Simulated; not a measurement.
Reaction (formal exchange of groups at a C–C bond): `CC(C)Cl` + `[F][GeH3]` → `C[CH](Cl)[GeH2][F]` + CH₄

Isolated molecules relaxed with PBE0-D4/def2-TZVP; ΔE leaves out vibrations. CCSD(T)/CBS adds triple-zeta CCSD(T) − MP2 to the extrapolated MP2 energy (def2 sets, frozen cores). This one scheme is used for every species. Functionals use def2-TZVPP. B3LYP here is the variant with VWN-RPA as its local correlation; programs differ in this. For Ge outer-core shells are correlated without core-valence functions, which leaves a few kJ/mol of doubt a bond. Scalar relativity is left out up to krypton. One conformer a species, not always the lowest.

`CC(C)Cl`:

Cartesian coordinates in Å:
```
C -1.231 -0.044 -0.389
C 0.058 -0.499 0.254
C 1.211 0.447 0.017
Cl -0.199 -0.689 2.030
H -2.042 -0.745 -0.190
H -1.522 0.939 -0.012
H -1.093 0.029 -1.472
H 0.317 -1.503 -0.088
H 1.401 0.531 -1.057
H 0.978 1.442 0.404
H 2.121 0.093 0.502
```

`[F][GeH3]`:

```xyz
5

F     0.759   -0.571   -1.350
Ge   -0.042    0.031    0.074
H    -1.263    0.816   -0.420
H    -0.431   -1.200    0.901
H     0.976    0.924    0.795
```

`C[CH](Cl)[GeH2][F]`:

```xyz
11

C    -0.495    0.382    1.303
C    -0.448   -0.539    0.109
Cl   -2.033   -0.587   -0.740
Ge    0.833    0.003   -1.273
F     2.389    0.077   -0.477
H    -1.246    0.052    2.024
H    -0.734    1.406    1.007
H     0.481    0.387    1.796
H    -0.246   -1.567    0.412
H     0.966   -1.037   -2.391
H     0.533    1.423   -1.770
```

CH₄:

Z-matrix (Å, degrees):
```
C
H 1 1.090
H 1 1.090 2 109.5
H 1 1.090 2 109.5 3 -120.0
H 1 1.090 2 109.5 3 120.0
```

Q: Is it downhill or uphill in electronic energy at CCSD(T)/CBS, and by how much? (Best estimate.)

A: the program gave: Downhill: ΔE = -6.6 kcal/mol.

Q: What do these levels give: PBE-D4, PBE0-D4, ωB97X-V, B2PLYP, PBE0, B3LYP, MP2/def2-TZVPP, HF/def2-QZVPP, MP2/def2-QZVPP, SCS-MP2/def2-QZVPP, HF/CBS(def2), CCSD/CBS(def2)? (An estimate is asked.)

A: The calculation gave: PBE-D4 -6.5, PBE0-D4 -5.7, ωB97X-V -5.2, B2PLYP -5.7, PBE0 -5.1, B3LYP -5.2, MP2/def2-TZVPP -6.7, HF/def2-QZVPP -2.5, MP2/def2-QZVPP -6.9, SCS-MP2/def2-QZVPP -6.0, HF/CBS(def2) -2.4, CCSD/CBS(def2) -6.1 kcal/mol.

Largest T1 diagnostic among the species: 0.012.

In def2-TZVPP, CCSD(T) changes the Hartree–Fock value by −3.2 kcal/mol (the triples alone add −0.5 kcal/mol) and MP2 changes it by −3.9 kcal/mol. From PBE to PBE0 (25 % exact exchange), in def2-TZVPP and without D4, ΔE moves by +0.8 kcal/mol.

Wall-clock times of runs on species here (5 to 11 atoms): PBE-D4/def2-TZVPP single point (4 runs), 0.3 to 4.9 s each on 2 threads; PBE0-D4/def2-TZVPP single point (4 runs), 0.25 to 6.5 s each on 2 threads; wB97X-V/def2-TZVPP single point (4 runs), 0.75 to 14 s each on 2 threads; MP2/def2-QZVPP single point (3 runs), 6 to 32 s each on 2 threads, plus one NVIDIA H100 GPU for one of the runs; PBE0-D4/def2-TZVP relaxation (4 runs), 0.85 to 25 s each on 2 threads, plus one NVIDIA H100 GPU for one of the runs; PBE0-D4/def2-TZVP vibrational analysis (3 runs), 1.7 s to 3.4 min each on 2 threads. They ran on AMD EPYC 7R13 or Arm Neoverse V1 (where recorded). Some hosts and some GPUs were shared with other jobs. The program was a development build.
